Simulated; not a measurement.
Reaction (formal exchange of groups at the Si–N bond): `C[SiH](N)I` + SiH₄ → `C[SiH]([SiH3])I` + NH₃

Program: an electronic-structure code. Geometries: PBE0-D4/def2-TZVP. ΔE: electronic, gas phase. CCSD(T)/CBS adds triple-zeta CCSD(T) − MP2 to the extrapolated MP2 energy (def2 sets, frozen cores). This one scheme is used for every species. Elements past krypton have def2 core potentials. For I outer-core shells are correlated without core-valence functions, which leaves a few kJ/mol of doubt a bond. One conformer a species, not always the lowest.

```tsv
species	CCSD(T)/CBS(def2) energy (Eh)
`C[SiH](N)I`	-682.97750
SiH₄	-291.46306
`C[SiH]([SiH3])I`	-917.91010
NH₃	-56.50880
```

Question: Work out ΔE.

Answer: ΔE = (-917.91010) + (-56.50880) − (-682.97750) − (-291.46306) = 0.02166 Eh = +56.9 kJ/mol.

Largest T1 diagnostic among the species: 0.011.

From PBE to PBE0 (25 % exact exchange), in def2-TZVPP and without D4, ΔE moves by +4.5 kJ/mol. The D4 term adds −3.6 kJ/mol with B3LYP and −2.2 kJ/mol with PBE0; it sums over pairs of atoms, weighted by their polarisabilities, and B3LYP, whose exchange is more repulsive, gets the larger term.

B3LYP here is the variant with VWN-RPA as its local correlation; programs differ in this.

Wall times of runs on species here (4 to 11 atoms): PBE0-D4/def2-TZVPP single point (4 runs), 0.45 to 4.5 s each; CCSD(T)/def2-TZVPP single point (4 runs), 1 s to 3.3 min each. They ran on 2 to 4 threads of various AMD EPYC, Arm Neoverse and Intel Xeon processors (where recorded). Some hosts were shared, and the program was a development build.
